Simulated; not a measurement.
Consider the formal exchange of groups at the Si–Al bond: `C#C[SiH2][AlH2]` + `C[SiH3]` → `C#C[SiH2]C[SiH3]` + `[AlH3]`.

Gas-phase electronic energies from the program, PBE0-D4/def2-TZVP geometries. CBS: MP2 limit from def2 TZ/QZ plus the TZ coupled-cluster correction, frozen cores. This one scheme is used for every species. Functionals use def2-TZVPP. Each species was taken in one conformer, which may not be the lowest.

Problem. Is it downhill or uphill in electronic energy at CCSD(T)/CBS, and by how much? (Estimate.)

Solution. The program gave: Nearly level: ΔE = -2.0 kJ/mol.

Problem. What do these levels give: ωB97X-V, ωB97M-V, MP2/def2-TZVPP, CCSD/def2-TZVPP, MP2/def2-QZVPP, SCS-MP2/def2-QZVPP? (Best estimate.)

Solution. Computed: ωB97X-V -0.7, ωB97M-V -7.0, MP2/def2-TZVPP -9.2, CCSD/def2-TZVPP -1.6, MP2/def2-QZVPP -9.8, SCS-MP2/def2-QZVPP -8.9 kJ/mol.

Largest T1 diagnostic among the species: 0.013.

The D4 term adds −6.0 kJ/mol with B3LYP and −3.4 kJ/mol with PBE0; it sums over pairs of atoms, weighted by their polarisabilities, and B3LYP, whose exchange is more repulsive, gets the larger term. From PBE to PBE0 (25 % exact exchange), in def2-TZVPP and without D4, ΔE moves by −5.1 kJ/mol.

B3LYP here is the variant with VWN-RPA as its local correlation; programs differ in this.

Wall times of runs on species here (4 to 13 atoms): PBE0-D4/def2-TZVPP single point (4 runs), 0.35 to 6.5 s each; CCSD(T)/def2-TZVPP single point (4 runs), 0.85 s to 3.5 min each. They ran on 2 to 4 threads of various Arm Neoverse processors (where recorded). Some hosts were shared with other jobs. The program was a development build.
